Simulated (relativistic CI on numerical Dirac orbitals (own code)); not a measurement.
Method of calculation: Dirac-Coulomb-Breit CI, separate exchange-only KLI orbitals for each configuration, model QED (radiative potential, 1s self-energy scaled to tabulated hydrogen-like ionisation energies), valence Slater integrals scaled by 0.85, P86 correlation estimate, and configurations built on the next ion tied to the tabulated ionisation energy (semi-empirical) (own radial code, finite nucleus).

Configuration list (outside the closed core [Rn]): 7s2, 7s 7p, 7s 6d, 7s 8s, 6d 7p, 7s 8p, 7s 7d, 7s 8d, 7s 9s, 7s 7f, 7s 8f, 6d2, 7p2, 7s 5f, 7s 9p, 7s 6f, 7s 5g, 6d 7d, 7d2, 6d 8s, 7p 7d. Levels of other configurations are missing.

Configurations that consist of the next ion and one excited electron were tied to the tabulated ionisation energy; Rydberg ones are usually within 1,000 to 3,000 cm⁻¹ and the lowest ones within about 6,000 (9,000 in d shells), while levels on excited terms of the next ion carry the error of that term, and the other configurations can be misplaced by 10,000 cm⁻¹ or more. Rates follow the energies as ν³ (E1, M1) or ν⁵ (E2), so rates, branching and lifetimes can be off by large factors. The fine structure of a lone outer electron comes out too small, for d and f at times inverted, and misplaced configurations move strength between like terms. 16 of the 16 excited levels that our extract of the measured tables holds in this range could be paired (the sources list more); they are missed by 1166 cm⁻¹ on average and 2569 at most, and levels without a partner can miss by more.

Outline of the computed level scheme of Ra I. Lowest level of each configuration: 7s2 1S_0 at 0.0000 eV; 7s 7p 3P°_0 at 1.3654 eV; 7s 6d 3D_1 at 1.6928 eV; 7s 8s 3S_1 at 3.2077 eV; 6d 7p 3F°_2 at 3.4333 eV; 7p2 3P_0 at 3.5869 eV; 6d2 1D_2 at 3.7261 eV; 7s 8p 3P°_0 at 3.7396 eV; 7s 7d 3D_1 at 3.8846 eV.

Some strong electric-dipole decays among the lowest 38 levels: 7s 7p 1P°_1 → 7s2 1S_0 (1.8e+08 s⁻¹); 7s 7d 1D_2 → 7s 7p 1P°_1 (7.3e+07 s⁻¹); 7s 7d 3D_3 → 7s 7p 3P°_2 (7.1e+07 s⁻¹); 7s 8s 3S_1 → 7s 7p 3P°_2 (4.3e+07 s⁻¹); 7s 7d 3D_2 → 7s 7p 3P°_2 (4.0e+07 s⁻¹); 7s 7d 3D_1 → 7s 7p 3P°_0 (3.4e+07 s⁻¹); 7s 8s 3S_1 → 7s 7p 3P°_1 (3.4e+07 s⁻¹); 7s 7d 3D_1 → 7s 7p 3P°_1 (3.2e+07 s⁻¹).

Rates of lines that live on the mixing of spin multiplicities can be off by large factors.

LS names give the leading component of a level, which can be under half, so a name can repeat, a term be missing and a line seem to break the LS rules.

The calculation behind this took 5.9 s of wall time on one thread (processor not recorded).
